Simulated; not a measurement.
The californium ion Cf10+, 88 electrons, occupied as [Hg] 5f6 6p2.

Method: scalar-relativistic Kohn-Sham, r2SCAN, spin-polarised, spherical densities, finite nucleus; open shells are filled with parallel spins first (spin-orbit coupling, left out, can overturn this in heavy ions); meta-GGA in the generalised Kohn-Sham scheme; Fermi nuclear charge, rms radius 5.84 fm (estimated from 0.836 A^(1/3) + 0.57 fm); computed with a radial shooting solver on a logarithmic mesh with Libxc functionals.

Energy parts (hartree):
part                       energy
total                 -32890.8004
kinetic                39767.7413
electron-nucleus      -83741.0432
Hartree                11606.9578
exchange-correlation    -524.4563

Orbitals (lengths in bohr, moments of r in powers of bohr; r(90%) holds 90 % of the orbital's charge):
orbital  occ.  eigenvalue (hartree)       <r^4>  r(90%)
1s up       1             -4990.366   1.390e-07  0.0231
1s down     1             -4990.358   1.390e-07  0.0231
2s up       1             -962.6679  0.00001841  0.0815
2s down     1             -962.6663  0.00001841  0.0815
2p up       3             -781.9627  0.00001796  0.0809
2p down     3             -781.9578  0.00001796  0.0809
3s up       1             -252.9556   0.0006462   0.197
3s down     1             -252.8979   0.0006460   0.197
3p up       3             -203.3761   0.0008123   0.210
3p down     3             -203.3144   0.0008120   0.210
3d up       5             -164.3234   0.0006346   0.198
3d down     5             -164.2752   0.0006342   0.198
4s up       1             -71.44460     0.01260   0.412
4s down     1             -71.41354     0.01261   0.412
4p up       3             -55.23286     0.01806   0.452
4p down     3             -55.21160     0.01806   0.452
4d up       5             -40.28543     0.02234   0.478
4d down     5             -40.25853     0.02229   0.478
4f up       7             -25.01813     0.02332   0.485
4f down     7             -24.96597     0.02319   0.484
5s up       1             -20.86523      0.2108   0.831
5s down     1             -20.69853      0.2079   0.828
5p up       3             -15.71881      0.3459   0.942
5p down     3             -15.50449      0.3402   0.938
5d up       5             -10.59401      0.6248    1.10
5d down     5             -10.33889      0.6115    1.09
6s up       1              -7.45004       3.359    1.66
6s down     1              -7.13508       3.411    1.67
6p up       2              -5.89921       5.885    1.91
5f up       6              -5.73047       1.801    1.44
6p down     0              -5.59624       6.084    1.93
5f down     0              -5.43350       1.782    1.44
6d up       0              -4.28251       12.33    2.30
6d down     0              -4.00650       12.49    2.31
7s up       0              -3.64584       34.79    2.96
7s down     0              -3.38792       33.56    2.93

The highest occupied level is 5f up at -155.93 eV. The electron density at the nucleus is 1.149e+07 e/bohr^3 (large components only). Summed over all electrons, <r^2> = 27.98 bohr^2, which gives a Langevin (diamagnetic) susceptibility term of -22.2 x 10^-6 cm^3/mol.

The calculation behind this took 0.29 s of wall time on one thread (processor not recorded).
